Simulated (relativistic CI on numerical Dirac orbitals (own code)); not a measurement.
Radial parameters of Cm⁷⁰⁺

Computed by Dirac-Coulomb-Breit CI, KLI orbitals optimised for each configuration, QED by a radiative potential, unscaled Slater integrals (own radial code, finite nucleus).

Slater integrals F^k, G^k are unscaled and averaged over j, outside the closed core [Ne]; ζ comes from projecting the Hamiltonian with its Breit term on Σ l·s of the shell.

- 3s2 3p6 3d8: F^2(3d,3d) = 814390, F^4(3d,3d) = 525690, ζ(3d) = 756620 cm⁻¹; <r>(3d) = 0.1251, <r^2>(3d) = 0.01817 (bohr units).
- 3s2 3p5 3d9: ζ(3p) = 6.3207e+06, F^2(3p,3d) = 711600, G^1(3p,3d) = 761570, G^3(3p,3d) = 505550, ζ(3d) = 752580 cm⁻¹; <r>(3p) = 0.137, <r^2>(3p) = 0.02191, <r>(3d) = 0.1252, <r^2>(3d) = 0.0182 (bohr units).
- 3s2 3p4 3d10: F^2(3p,3p) = 700030, ζ(3p) = 6.3199e+06 cm⁻¹; <r>(3p) = 0.1371, <r^2>(3p) = 0.02194 (bohr units).

(1) Give the Racah parameters of the d shell in 3s2 3p6 3d8.

Averages of the first 10 configurations, taken without configuration mixing, which lowers the lowest level and can move excited configurations by several eV; other configurations of the list can lie among them:

| Configuration | Parity | States | Average energy above the lowest level (eV) |
| --- | --- | --- | --- |
| 3s2 3p6 3d8 | even | 45 | 196.9 |
| 3s2 3p5 3d9 | odd | 60 | 1258.7 |
| 3s2 3p4 3d10 | even | 15 | 2331.9 |
| 3s 3p6 3d9 | even | 20 | 2410.1 |
| 3p6 3d10 | even | 1 | 4638.8 |
| 3s 3p5 3d10 | odd | 12 | 3469.4 |
| 3s2 3p6 3d7 4s | even | 240 | 3386.9 |
| 3s2 3p6 3d7 4p | odd | 720 | 3825.2 |
| 3s2 3p4 3d9 4s | even | 300 | 5497.2 |
| 3s2 3p6 3d7 4d | even | 1200 | 4231.7 |

Answers

(1) B = F²/49 − 5F⁴/441 = 10660 cm⁻¹ and C = 35F⁴/441 = 41721 cm⁻¹.

Timing: the calculation behind this took 1.1 s of wall time on one thread (processor not recorded).
